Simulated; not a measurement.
A nudged elastic band was laid between two geometries of ClGaH2O + H2 (7 atoms, charge 0, multiplicity 1).

Computed with RKS PBE-D4/def2-SVP.

```
movable images  : 7
climbing image  : yes
spring          : 5.0 eV/Å²
optimiser       : quadratic models (default)
start path      : through a guess of the saddle point
force threshold : 0.05 eV/Å
iteration limit : 60
end points      : relaxed
```

First end point:

```xyz
7
Properties=species:S:1:pos:R:3
Ga -0.139 -0.300 0.040
Cl 0.157 -0.873 2.117
O 1.318 -0.374 -1.003
H 2.111 -0.655 -0.510
H -1.528 0.071 -0.551
H 0.136 2.417 0.623
H 0.141 2.043 1.297
```

Last end point:

```xyz
7
Properties=species:S:1:pos:R:3
Ga -0.580 0.695 0.283
Cl -0.117 -0.261 2.262
O 1.519 0.364 -0.146
H 1.627 -0.388 -0.763
H -1.235 -0.312 -0.736
H -0.686 2.257 0.360
H 1.667 -0.027 0.753
```

Q: What changes between the two ends?

A: Bonds broken: H6–H7. Bonds formed: Ga1–H6, O3–H7. ClGaH2O + H2 becomes ClGaH4O.

Q: What energy profile does the band end with?

A: The forces met the threshold. The highest image is number 3 of 0 to 8, 1.18 eV above the first end and 1.53 eV above the last; the last end lies 0.35 eV below the first. A vibrational analysis at the climbing image gives one clearly imaginary mode, 644i cm⁻¹: a first-order saddle point. The orbitals stay closed-shell, which can raise the energy where a bond breaks towards radicals; this wasn't checked here.

```tsv
image	path coordinate (Å)	energy (eV)	H6–H7 (Å)	Ga1–H6 (Å)	O3–H7 (Å)
0	0.00	0.00	0.77	2.79	3.54
1	0.74	0.18	0.78	2.40	3.10
2	1.48	0.38	0.80	2.13	2.97
3	2.22	1.18	1.13	1.71	3.04
4	3.09	0.96	2.14	1.58	3.55
5	3.97	0.92	3.00	1.57	3.42
6	4.85	0.85	3.18	1.57	2.54
7	5.72	0.55	3.09	1.56	1.55
8	6.60	-0.35	3.30	1.57	0.99
```

Q: What is the geometry of the highest image?

A: 
```xyz
7
Properties=species:S:1:pos:R:3
Ga -0.007 0.294 -0.084
Cl 0.051 0.024 2.430
O 1.652 -0.051 -0.691
H 1.694 -0.888 -1.189
H -1.396 -0.199 -0.593
H 0.091 1.861 0.584
H 0.110 1.288 1.556
```

Q: What are the harmonic wavenumbers there?

A: 644i, 132, 240, 281, 421, 546, 666, 682, 819, 988, 1045, 1356, 1680, 1975, 3733 cm⁻¹.

The band took 17 iterations and of the order of 7 core-minutes.

The run took 3.7 min on 2 threads of Arm Neoverse N1, on a shared host, peak memory 0.12 GiB.
